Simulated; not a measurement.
Consider the ligand exchange at a B–O bond: `CC(=O)OBF` + `N=CO` → `O/C=N/BF` + `CC(=O)O`.

Gas-phase electronic energies from the program, PBE0-D4/def2-TZVP geometries. CBS: MP2 limit from def2 TZ/QZ plus the TZ coupled-cluster correction, frozen cores. This one scheme is used for every species. Functionals use def2-TZVPP. Each species was taken in one conformer, which may not be the lowest.

CCSD(T)/CBS gives +25.9 kJ/mol.

Question: Another level gave +8.0 kJ/mol. Which?
A. B97M-V/def2-TZVPP
B. PBE-D4/def2-TZVPP
C. HF/def2-TZVPP
D. BLYP-D4/def2-TZVPP

Answer: B. PBE-D4 8.0, BLYP-D4 12.4, B97M-V 18.9, HF/def2-TZVPP 32.5 kJ/mol.

Question: What do rigid-rotor, harmonic-oscillator terms from PBE0-D4/def2-TZVP frequencies (298.15 K, 1 bar) make of the CCSD(T)/CBS value? (Estimate.)

Answer: Computed: ΔZPE = +0.5 kJ/mol, ΔH = +26.5 kJ/mol, ΔS = 8 J/(mol·K), ΔG = +24.1 kJ/mol.

Largest T1 diagnostic among the species: 0.015.

In def2-TZVPP, CCSD(T) changes the Hartree–Fock value by −5.4 kJ/mol (the triples alone add −1.2 kJ/mol) and MP2 changes it by −9.3 kJ/mol. From BLYP to BHLYP (50 % exact exchange), in def2-TZVPP and without D4, ΔE moves by +10.8 kJ/mol.

CCSD(T)/CBS has its own doubt, a few kJ/mol and more with outer-core shells, so smaller differences from it don't rank the levels.

Wall times of runs on species here (6 to 10 atoms): BLYP-D4/def2-TZVPP single point (4 runs), 0.75 to 1.6 s each; PBE0-D4/def2-TZVP vibrational analysis (4 runs), 23 s to 1.7 min each. They ran on 2 to 4 threads of Arm Neoverse V2 (where recorded). Some hosts were shared, so the times are rough. The program was a development build.
